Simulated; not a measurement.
Reactions of CH8AlNSSi, SMILES `[SiH3]C[NH][AlH][SH]`.

Gas-phase electronic energies from the program, PBE0-D4/def2-TZVP geometries. CCSD(T)/CBS adds triple-zeta CCSD(T) − MP2 to the extrapolated MP2 energy (def2 sets, frozen cores). This one scheme is used for every species. DFT in def2-TZVPP. For Mg outer-core shells are correlated without core-valence functions, which leaves a few kJ/mol of doubt a bond. One conformer a species, not always the lowest.

| reaction | CCSD(T)/CBS(def2) (kJ/mol) |
| --- | --- |
| `[SiH3]C[NH][AlH][SH]` + `C=N` → `C=[N][AlH][SH]` + `NC[SiH3]` | 21 |
| `[SiH3]C[NH][AlH][SH]` + H–F → `FC[NH][AlH][SH]` + SiH₄ | ? |
| `[SiH3]C[NH][AlH][SH]` + `NCCO` → `OCCN[SiH3]` + `C[NH][AlH][SH]` | ? |
| `[SiH3]C[NH][AlH][SH]` + CH₄ → `[CH3][AlH][NH]C[SiH3]` + H₂S | 120 |
| `[SiH3]C[NH][AlH][SH]` → `C[NH][AlH][SH]` + `[SiH2]` | 222 |
| `[SiH3]C[NH][AlH][SH]` + H₂ → `C[NH][AlH][SH]` + SiH₄ | -34 |
| `[SiH3]C[NH][AlH][SH]` + `C[O][Mg][OH]` → `C[O][Mg][O][SiH3]` + `C[NH][AlH][SH]` | -139 |

(1) Fill in the missing values. (Estimate.)

Largest T1 diagnostic: 0.014, for `[SiH2]`.

Answers

(1) Computed: `[SiH3]C[NH][AlH][SH]` + H–F → `FC[NH][AlH][SH]` + SiH₄: +35.7 kJ/mol; `[SiH3]C[NH][AlH][SH]` + `NCCO` → `OCCN[SiH3]` + `C[NH][AlH][SH]`: -58.1 kJ/mol.

Wall times of runs on species here (2 to 15 atoms): PBE0-D4/def2-TZVPP single point (17 runs), 0.05 to 7.5 s each; PBE0-D4/def2-TZVP vibrational analysis (15 runs), 0.15 s to 5.3 min each. They ran on 2 to 4 threads of various AMD EPYC, Arm Neoverse and Intel Xeon processors (where recorded). Some hosts were shared with other jobs. The program was a development build.
